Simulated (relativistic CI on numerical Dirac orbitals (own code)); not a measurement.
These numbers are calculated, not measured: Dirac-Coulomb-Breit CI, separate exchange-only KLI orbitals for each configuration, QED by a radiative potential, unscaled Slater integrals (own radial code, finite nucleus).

CI space (outside the closed core 1s2): 2s2.2p6, 2s2.2p5.3s, 2s2.2p5.3p, 2s2.2p5.3d, 2s.2p6.3s, 2s.2p6.3p, 2s.2p6.3d, 2s2.2p5.4s, 2s2.2p5.4p, 2s2.2p5.4d, 2s2.2p5.4f, 2s2.2p4.3s2, 2s2.2p4.3s.3p, 2s2.2p5.5s, 2s2.2p4.3s.3d, 2s2.2p5.5p, 2s2.2p4.3p2, 2s2.2p5.5d, 2s2.2p5.5f, 2s2.2p5.5g, 2s2.2p4.3p.3d, 2s.2p6.4s, 2s.2p5.3s2, 2s2.2p4.3d2, 2s.2p6.4p, 2s.2p6.4d, 2s.2p6.4f, 2s.2p5.3s.3p, 2s.2p5.3s.3d, 2s.2p5.3p2, 2s.2p5.3p.3d, 2s.2p6.5s, 2s.2p6.5p, 2s.2p6.5d, 2s.2p6.5f, 2s.2p6.5g. Levels of other configurations are missing.

At this charge energies of transitions that change n are usually good to better than 1 %, and those within a shell (Δn = 0) to a few per cent.

Outline of the computed level scheme of Cf LXXXIX. Lowest level of each configuration: 2s2.2p6 1S_0 at 0.0 eV; 2s2.2p5.3s 3P°_2 at 14481.5 eV; 2s2.2p5.3p 3D_2 at 14720.9 eV; 2s2.2p5.3d 3P°_0 at 16457.9 eV; 2s.2p6.3s 3S_1 at 20623.1 eV; 2s.2p6.3p 3P°_1 at 20864.0 eV; 2s2.2p5.4s 3P°_2 at 21184.1 eV; 2s2.2p5.4p 3D_2 at 21281.1 eV; 2s2.2p5.4d 3P°_0 at 21986.7 eV.

Some strong electric-dipole decays among the lowest 45 levels: 2s2.2p5.3d 1P°_1 → 2s2.2p6 1S_0 (9.1e+15 s⁻¹); 2s2.2p5.3d 3D°_1 → 2s2.2p6 1S_0 (5.5e+15 s⁻¹); 2s2.2p5.4d 1P°_1 → 2s2.2p6 1S_0 (3.8e+15 s⁻¹); 2s.2p6.3p 3P°_1 → 2s2.2p6 1S_0 (1.8e+15 s⁻¹); 2s2.2p5.3s 1P°_1 → 2s2.2p6 1S_0 (6.7e+14 s⁻¹); 2s2.2p5.3d 3P°_1 → 2s2.2p6 1S_0 (6.0e+14 s⁻¹); 2s2.2p5.4d 3F°_4 → 2s2.2p5.3p 3D_3 (4.3e+14 s⁻¹); 2s.2p6.3p 3P°_0 → 2s2.2p5.3p 3P_1 (3.9e+14 s⁻¹).

LS names give the leading component of a level, which can be under half, so a name can repeat, a term be missing and a line seem to break the LS rules.

The calculation behind this took 2.5 s of wall time on one thread (processor not recorded).
